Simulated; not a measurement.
`F/C=N/[SiH3]` + `O[SiH2]F` → `F[SiH2]O[SiH3]` + `N=CF` at 500 K and 1 bar (ligand exchange at the Si–N bond).

Program: an electronic-structure code. Geometries: PBE0-D4/def2-TZVP. ΔE: electronic, gas phase. CBS: MP2 limit from def2 TZ/QZ plus the TZ coupled-cluster correction, frozen cores. This one scheme is used for every species. Each species was taken in one conformer, which may not be the lowest.

```
         species  CCSD(T)/CBS energy (Eh)  H − E (kJ/mol)  S (J/(mol·K))
  `F/C=N/[SiH3]`               -484.01982           163.1          353.5
      `O[SiH2]F`               -465.96250           118.7          315.1
`F[SiH2]O[SiH3]`               -756.28164           174.7          408.2
          `N=CF`               -193.72220           108.9          274.9
```

H − E and S are ideal-gas, rigid-rotor, harmonic terms from PBE0-D4/def2-TZVP, for one conformer and one mirror image of each species. 1 Eh = 2625.50 kJ/mol, R = 8.31446 J/(mol·K).

Q: By hand: ΔE, ΔH, ΔS and ΔG.

A: ΔE = (-756.28164) + (-193.72220) − (-484.01982) − (-465.96250) = -0.02152 Eh = -56.5 kJ/mol. Δ(H − E) = 174.7 + 108.9 − 163.1 − 118.7 = 1.8, so ΔH = -54.7 kJ/mol. ΔS = 408.2 + 274.9 − 353.5 − 315.1 = 14.5 J/(mol·K). ΔG = -54.7 − 500 × (14.5)/1000 = -62.0 kJ/mol.

Q: By hand: the equilibrium constant, and the temperature at which ΔG would vanish if ΔH and ΔS stayed fixed.

A: log₁₀ K = −ΔG/(RT ln 10) = 6.5. ΔH and −TΔS have one sign here, so there is no such temperature.

The number of gas molecules stays the same, so ΔS is small and ΔH decides. A doubt of 5 kJ/mol in ΔE shifts log₁₀ K by 0.5 here. Other conformers and mirror images would add mixing entropy, several J/(mol·K) or more a flexible species. Modes under 60 cm⁻¹, often nearly free rotors, make the harmonic entropy too high. These are equilibria of isolated gas molecules and say nothing of rates. Largest T1 diagnostic: 0.014 (customary marks: 0.02 for closed shells, 0.045 for open ones).

Wall times of runs on species here (5 to 9 atoms): PBE0-D4/def2-TZVP relaxation (4 runs), 7 to 56 s each; PBE0-D4/def2-TZVP vibrational analysis (4 runs), 18 s to 2.1 min each. They ran on 2 threads of AMD EPYC 9R14 or Arm Neoverse V2 (where recorded). Some hosts were shared with other jobs. The program was a development build.
